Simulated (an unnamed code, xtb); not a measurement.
# CHCl2Si+: which of two structures lies lower

Structure a: the triplet with the links of `[CH+]=[Si](Cl)Cl`. Structure b: a singlet given by its coordinates. Both are isolated ions in the gas phase, relaxed with PBE-D3(BJ)/def2-SVP.

a (Å):

```tsv
atom	x (Å)	y (Å)	z (Å)
C	-1.9414	1.8566	-0.1491
Cl	-0.0103	-0.5720	-1.0672
Cl	0.4790	1.0246	1.9265
Si	-0.5541	0.8276	0.2353
H	-2.6977	2.6470	-0.0243
```

b (Å):

```tsv
atom	x (Å)	y (Å)	z (Å)
C	-0.1938	0.3585	-0.1791
Cl	0.3594	0.4028	-1.7586
Cl	-0.4567	-1.7207	0.6574
Si	0.9680	-0.1912	1.2871
H	-1.2388	0.7154	-0.0488
```

Close contacts (Å): C1–Cl2 1.67, C1–Cl3 2.26, C1–Si4 1.95, Cl3–Si4 2.18, C1–H5 1.11.

Estimate which is lower in electronic energy at CCSD(T)/def2-TZVP, and by roughly how much.

The CCSD(T)/def2-TZVP calculation puts structure a lower, by 0.191 eV.

How the difference moves with the method:

```csv
level,geometry,E(b) − E(a) (eV),departure from the last row (eV),"job, with rough time for the two"
PBE-D3(BJ)/def2-SVP,PBE-D3(BJ)/def2-SVP,−0.231,−0.421,"optimisation, 87 s"
HF/def2-TZVP,PBE-D3(BJ)/def2-SVP,+1.674,+1.483,part of the CCSD(T) run
MP2/def2-TZVP,PBE-D3(BJ)/def2-SVP,+0.299,+0.108,part of the CCSD(T) run
CCSD(T)/def2-TZVP,PBE-D3(BJ)/def2-SVP,+0.191,,"single point, 2 min"
```

PBE-D3(BJ)/def2-SVP puts the two in the other order. The largest departure from CCSD(T)/def2-TZVP is that of HF/def2-TZVP, 1.483 eV. Levels run at GFN2-xTB geometries aren't shown.

With harmonic frequencies from PBE-D3(BJ)/def2-SVP (ideal gas, rigid rotor, one conformer each, 298.15 K, 1 atm): on the last row, ΔE + ΔZPE = +0.246, ΔH = +0.235, ΔG = +0.271 eV.

The T1 diagnostic of structure b is large, so the coupled-cluster value is less sure. Open shells are spin-unrestricted. The correlated steps freeze 16 core orbitals. ΔG holds the spin degeneracy. Mirror images aren't counted in ΔG. Run with the unnamed code; the last row on 1 thread of Intel(R) Xeon(R) Platinum 8259CL CPU @ 2.50GHz (Skylake/Cascade Lake) on a shared host.
